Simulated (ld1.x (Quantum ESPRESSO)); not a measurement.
PBE PAW dataset for francium, scalar-relativistic all-electron reference.

ld1.x (Quantum ESPRESSO) 7.5 was run on this input:

```
&input
   title='Fr', zed=87., rel=1, dft='PBE', iswitch=3,
   config='[Rn] 6d1 7s0 7p0',
   nld=3, rlderiv=4.75, eminld=-4.0, emaxld=5.0, deld=0.02
 /
 &inputp
   pseudotype=3, lpaw=.true., tm=.true., lloc=-2, rcloc=2.70,
   nlcc=.true., new_core_ps=.true.,
   which_augfun='PSQ', rmatch_augfun_nc=.true.,
   file_pseudopw='Fr.UPF', file_wfcaegen='ae.wfc', file_wfcncgen='nc.wfc', file_beta='beta', file_chi='chi', file_wfcusgen='us.wfc'
 /
6
6S  1  0   2.00   0.00  2.70  3.10  0.0
7S  2  0   0.00   0.00  2.70  3.10  0.0
6P  2  1   6.00   0.00  3.00  3.20  0.0
7P  3  1   0.00   0.00  3.00  3.20  0.0
6D  3  2   1.00   0.00  4.05  4.40  0.0
6D  3  2   0.00   2.55  4.05  4.40  0.0
 &test
   configts(1)='6s2 6p6 6d1 7s0 7p0'
 /
```

Command:

```bash
ld1.x < Fr.in > Fr.out
```

Resulting log (shortened: banner, matrices, multipoles, cross overlaps and the repeated all-electron block are left out):

```
Program LD1 v.7.5
     --------------------------- All-electron run ----------------------------

     Fr
     scalar relativistic calculation

     atomic number is 87.00
     dft =PBE   lsd =0 sic =0 latt =0  beta=0.20 tr2=1.0E-14
     Exchange-correlation= PBE
                           (   1   4   3   4   0   0   0)
     mesh =1287 r(mesh) = 100.39294 a.u. xmin = -7.00 dx = 0.01250
     1 Ry =  13.60569312 eV, c = 137.03599908

     n l     nl                  e(Ry)          e(Ha)          e(eV)
     1 0     1S 1( 2.00)     -7454.3045     -3727.1522   -101420.9794
     2 0     2S 1( 2.00)     -1363.6925      -681.8462    -18553.9813
     2 1     2P 1( 6.00)     -1152.1702      -576.0851    -15676.0740
     3 0     3S 1( 2.00)      -336.4180      -168.2090     -4577.2005
     3 1     3P 1( 6.00)      -276.8337      -138.4168     -3766.5143
     4 0     4S 1( 2.00)       -81.4308       -40.7154     -1107.9220
     4 1     4P 1( 6.00)       -61.9381       -30.9690      -842.7104
     3 2     3D 1(10.00)      -220.8192      -110.4096     -3004.3987
     5 0     5S 1( 2.00)       -16.3482        -8.1741      -222.4290
     5 1     5P 1( 6.00)       -10.5974        -5.2987      -144.1854
     4 2     4D 1(10.00)       -40.8666       -20.4333      -556.0189
     6 0     6S 1( 2.00)        -2.1360        -1.0680       -29.0617
     5 2     5D 1(10.00)        -4.2815        -2.1407       -58.2524
     4 3     4F 1(14.00)       -17.9941        -8.9971      -244.8223
     6 1     6P 1( 6.00)        -0.9417        -0.4708       -12.8124
     6 2     6D 1( 1.00)        -0.0448        -0.0224        -0.6096
     7 0     7S 1( 0.00)        -0.1851        -0.0926        -2.5184
     7 1     7P 1( 0.00)        -0.0711        -0.0356        -0.9677

     final scf error:  8.1E-15 reached in  36 iterations

     Etot =  -48517.067018 Ry,  -24258.533509 Ha, -660108.325081 eV

     Ekin =   55907.566221 Ry,   27953.783110 Ha,  760661.189254 eV
     Encl = -121915.331706 Ry,  -60957.665853 Ha,-1658742.590175 eV
     Eh   =   18346.422463 Ry,    9173.211232 Ha,  249615.793938 eV
     Exc  =    -855.723997 Ry,    -427.861998 Ha,  -11642.718099 eV

     normalization and overlap integrals

     s(1S/1S) =  1.000000  <r> =   0.0148  <r2> =    0.0003  r(max) =   0.0090
     s(2S/2S) =  1.000000  <r> =   0.0622  <r2> =    0.0046  r(max) =   0.0528
     s(2P/2P) =  1.000000  <r> =   0.0572  <r2> =    0.0040  r(max) =   0.0443
     s(3S/3S) =  1.000000  <r> =   0.1604  <r2> =    0.0295  r(max) =   0.1491
     s(3P/3P) =  1.000000  <r> =   0.1635  <r2> =    0.0310  r(max) =   0.1491
     s(4S/4S) =  1.000000  <r> =   0.3501  <r2> =    0.1382  r(max) =   0.3317
     s(4P/4P) =  1.000000  <r> =   0.3751  <r2> =    0.1597  r(max) =   0.3531
     s(3D/3D) =  1.000000  <r> =   0.1484  <r2> =    0.0258  r(max) =   0.1220
     s(5S/5S) =  1.000000  <r> =   0.7497  <r2> =    0.6283  r(max) =   0.7023
     s(5P/5P) =  1.000000  <r> =   0.8475  <r2> =    0.8069  r(max) =   0.7859
     s(4D/4D) =  1.000000  <r> =   0.3914  <r2> =    0.1764  r(max) =   0.3576
     s(6S/6S) =  1.000000  <r> =   1.7623  <r2> =    3.4832  r(max) =   1.5826
     s(5D/5D) =  1.000000  <r> =   1.0340  <r2> =    1.2209  r(max) =   0.9018
     s(4F/4F) =  1.000000  <r> =   0.3972  <r2> =    0.1863  r(max) =   0.3156
     s(6P/6P) =  1.000000  <r> =   2.2554  <r2> =    5.7736  r(max) =   1.9330
     s(6D/6D) =  1.000000  <r> =   7.1030  <r2> =   64.3050  r(max) =   4.1437
     s(7S/7S) =  1.000000  <r> =   5.4989  <r2> =   34.7065  r(max) =   4.4664
     s(7P/7P) =  1.000000  <r> =   8.7042  <r2> =   86.3138  r(max) =   7.4565

     ------------------------ End of All-electron run ------------------------

     --------------------- Generating PAW atomic setup --------------------

      Generating local potential from pseudized AE potential:
      Matching radius rcloc =   2.7000
      Enforcing V''(0)=0 (lloc=-2)

      Local pseudo, rcloc= 2.675 Estimated cut-off energy=     4.44 Ry

      Computing core charge for nlcc:

       r > 1.41 : true rho core
      Core charge pseudized with two Bessel functions
      Integrated core pseudo-charge :  22.19
      Wfc-us  6S rcutus= 3.108  Estimated cut-off energy=     5.87 Ry
      Wfc-us  7S rcutus= 3.108  Estimated cut-off energy=    11.91 Ry
      Wfc-us  6P rcutus= 3.187  Estimated cut-off energy=     8.24 Ry
      Wfc-us  7P rcutus= 3.187  Estimated cut-off energy=    14.40 Ry
      Wfc-us  6D rcutus= 4.411  Estimated cut-off energy=     5.71 Ry
      Wfc-us  6D rcutus= 4.411  Estimated cut-off energy=     7.66 Ry

     Required augmentation: PSQ   radius:    4.400000

     Q pseudized with Bessel functions
     Expected ecutrho=      48.9568 due to l1=  1   l2=  2

     Estimated PAW energy = -885.287064 Ryd

     ------------------- End of pseudopotential generation -------------------

     Computing logarithmic derivative in   4.72497
     Computing logarithmic derivative in   4.72497
     Computing the partial wave expansion
     R is outside the sphere for l=    0 j= 0.00
     R is outside the sphere for l=    0 j= 0.00
     R is outside the sphere for l=    1 j= 0.00
     R is outside the sphere for l=    1 j= 0.00
     R is outside the sphere for l=    2 j= 0.00
     R is outside the sphere for l=    2 j= 0.00

     ---------------------- Testing the pseudopotential ----------------------

     Fr
     scalar relativistic calculation

     atomic number is 87.00   valence charge is  9.00
     dft = SLA  PW   PBX  PBC   lsd =0 sic =0 latt =0  beta=0.20 tr2=1.0E-14
     mesh =1287 r(mesh) = 100.39294 xmin = -7.00 dx = 0.01250

     n l     nl             e AE (Ry)        e PS (Ry)    De AE-PS (Ry)
     1 0     6S   1( 2.00)       -2.13599       -2.13599       -0.00000
     2 1     6P   1( 6.00)       -0.94169       -0.94169       -0.00000
     3 2     6D   1( 1.00)       -0.04481       -0.04481       -0.00000
     2 0     7S   1( 0.00)       -0.18510       -0.18510       -0.00000
     3 1     7P   1( 0.00)       -0.07113       -0.07113       -0.00000

     eps = 4.7E-16  iter =  6

     Etot =  -48517.067018 Ry,  -24258.533509 Ha, -660108.325081 eV
     Etotps =  -885.287064 Ry,    -442.643532 Ha,  -12044.944113 eV

     Ekin =      85.269145 Ry,      42.634572 Ha,    1160.145818 eV
     Encl =    -144.964327 Ry,     -72.482163 Ha,   -1972.340142 eV
     Ehrt =      30.132115 Ry,      15.066058 Ha,     409.968315 eV
     Ecxc =    -855.723997 Ry,    -427.861999 Ha,  -11642.718105 eV
     (Ecc =     -49.046536 Ry,     -24.523268 Ha,    -667.312118 eV)

     ---------------------- End of pseudopotential test ----------------------
```

The ghost test of this file was not conclusive. Its overlap operator is not positive definite in a basis up to 400 Ry (lowest eigenvalue s -0.21, p -59.49), so the file is unfit for use: the generalised eigenproblem breaks down once the basis is large enough, and its test numbers describe a broken file.

Generation and configuration tests took about 1.8 s on one core of a shared server CPU.

Transferability test of the new file with ld1.x, input:

```
&input
   title='Fr', zed=87., rel=1, dft='PBE', iswitch=2,
   config='[Rn] 6d1 7s0 7p0'
 /
 &test
   file_pseudo='Fr.UPF', nconf=8,
   configts(1)='6s2 6p6 6d1 7s0 7p0',
   configts(2)='6s2 6p6 6d0 7s1 7p0',
   configts(3)='6s2 6p6 6d0 7s0 7p0',
   configts(4)='6s2 6p6 6d0 7s0.5 7p0',
   configts(5)='6s2 6p5 6d0 7s1 7p0',
   configts(6)='6s2 6p6 6d0 7s0 7p1',
   configts(7)='6s1 6p6 6d0 7s1 7p0',
   configts(8)='6s2 6p6 6d0.5 7s0.5 7p0'
 /
```

```bash
ld1.x < Fr.test.in > Fr.test.out
```

Pseudopotential blocks of its output, shortened (energy terms left out):

```
     ---------------------- Testing the pseudopotential ----------------------

     n l     nl             e AE (Ry)        e PS (Ry)    De AE-PS (Ry)
     1 0     6S   1( 2.00)       -2.13599       -2.13599       -0.00000
     2 1     6P   1( 6.00)       -0.94169       -0.94169       -0.00000
     3 2     6D   1( 1.00)       -0.04481       -0.04481       -0.00000
     2 0     7S   1( 0.00)       -0.18510       -0.18510       -0.00000
     3 1     7P   1( 0.00)       -0.07113       -0.07113       -0.00000

     eps = 4.8E-16  iter =  6

     Etot =  -48517.067018 Ry,  -24258.533509 Ha, -660108.325081 eV
     Etotps =  -885.287064 Ry,    -442.643532 Ha,  -12044.944113 eV

     ---------------------- End of pseudopotential test ----------------------
```

The test run then stopped with an error in new_paw_hamiltonian: “negative rho”.
